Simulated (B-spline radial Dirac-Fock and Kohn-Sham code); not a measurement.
**EELS cross sections of the Es O3 (5p3/2) edge**

System: the free einsteinium atom, [Rn] 5f11 7s2. Calculated with a radial B-spline solver, using the first Born approximation with generalised oscillator strengths from a Dirac-Hartree-Slater potential (longitudinal and transverse terms; continuum final states only, so no white lines or fine structure). The edge is taken at 259.9 eV (orbital energy of the model).

Generalised oscillator strength df/dE of the whole subshell in 10⁻³ per eV, against momentum transfer:

```
q (1/a₀)  3 eV above  40 eV above  100 eV above  125 eV above
  0.0400        3.07         2.40          1.91          1.78
  0.0527        3.07         2.40          1.91          1.78
  0.0695        3.07         2.40          1.91          1.78
  0.0916        3.07         2.40          1.92          1.78
   0.121        3.08         2.41          1.92          1.78
   0.159        3.09         2.42          1.92          1.78
   0.210        3.11         2.43          1.92          1.78
   0.277        3.14         2.46          1.93          1.79
   0.365        3.19         2.51          1.94          1.79
   0.481        3.28         2.60          1.96          1.81
   0.634        3.45         2.76          2.01          1.84
   0.836        3.73         3.03          2.12          1.91
    1.10        4.21         3.53          2.38          2.08
    1.45        4.95         4.39          2.96          2.51
    1.91        5.88         5.71          4.21          3.51
    2.52        6.36         7.14          6.36          5.49
    3.33        5.24         7.24          8.44          8.01
    4.39        2.68         4.83          7.63          8.24
    5.78       0.985         2.06          4.01          4.84
    7.62       0.348        0.681          1.37          1.75
    10.0      0.0260       0.0776         0.207         0.290
    13.2     0.00443      0.00452        0.0113        0.0168
    17.5     0.00172      0.00251       0.00349       0.00412
    23.0    0.000411     0.000737      0.000986       0.00113
    30.3    4.24e-05     0.000130      0.000164      0.000179
    40.0    1.55e-05     3.27e-05      4.04e-05      4.33e-05
```

As q goes to zero the values tend to the optical oscillator strength. At 125 eV above the edge the largest value on this grid is at q = 4.39 per a₀; a free electron at rest would take up the loss of 385 eV at q = 5.32 per a₀, where the Bethe ridge forms once the loss is well above the edge energy.
